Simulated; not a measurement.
C₈H₁₅IN₂⁺, that is 1-butyl-3-methylimidazolium iodide with one electron fewer. Charge 1, multiplicity 2. Geometry PBE-D4/def2-SVP, that of the neutral singlet; atoms count from 1.

Cartesian coordinates in Å:
```
C 0.6712 2.9565 2.0924
C 1.0882 1.8020 1.1810
C 0.4886 1.9003 -0.2251
C 0.8877 0.7743 -1.1746
N 0.4877 -0.5524 -0.7046
C 1.1537 -1.7385 -0.9842
C 0.3124 -2.7707 -0.6592
N -0.8643 -2.2097 -0.1802
C -2.1220 -2.9006 0.0354
C -0.7875 -0.8570 -0.3320
H 0.9884 3.9354 1.6765
H 1.1173 2.8626 3.1027
H -0.4313 2.9947 2.2154
H 2.1978 1.7649 1.1014
H 0.7920 0.8346 1.6432
H -0.6214 1.9613 -0.1788
H 0.8029 2.8521 -0.7049
H 0.3885 0.9147 -2.1625
H 1.9864 0.7455 -1.3191
H 2.1734 -1.7477 -1.3789
H 0.4577 -3.8532 -0.7123
H -2.6105 -2.5331 0.9586
H -1.9327 -3.9844 0.1347
H -2.7849 -2.6935 -0.8364
H -1.4888 -0.1519 0.1183
I -2.3504 -0.3063 -2.7068
```

In the def2 sets I takes a core potential; there is no spin–orbit coupling.

Estimate the Mulliken populations from the PBE0/def2-TZVP orbitals of the program.


```csv
atom,charge (e),spin (α − β)
C1,-0.37,0.00
C2,-0.22,0.00
C3,-0.25,0.00
C4,-0.19,0.00
N5,0.08,0.05
C6,-0.08,0.05
C7,-0.07,0.06
N8,0.07,0.05
C9,-0.32,0.00
C10,-0.20,-0.05
H11,0.14,0.00
H12,0.15,0.00
H13,0.12,0.00
H14,0.12,0.00
H15,0.11,0.00
H16,0.13,0.00
H17,0.16,0.00
H18,0.19,0.00
H19,0.16,0.00
H20,0.21,0.00
H21,0.22,0.00
H22,0.18,0.00
H23,0.18,0.00
H24,0.19,0.00
H25,0.27,0.00
I26,0.00,0.84
```
Mulliken values depend strongly on the basis.

Where does the spin sit?

Summed by element: C 0.06, N 0.10, H 0.00, I 0.84, of 1 unpaired in all. Largest on single atoms: I26 0.84, C7 0.06, N5 0.05.

And the Mayer bond orders between heavy atoms (over 0.3)?

C1–C2 1.02 (1.53 Å); C2–C3 0.99 (1.53 Å); C3–C4 0.99 (1.53 Å); C4–N5 0.87 (1.46 Å); N5–C6 1.21 (1.39 Å); N5–C10 1.31 (1.36 Å); C6–C7 1.60 (1.37 Å); C7–N8 1.21 (1.39 Å); N8–C9 0.90 (1.45 Å); N8–C10 1.31 (1.36 Å).
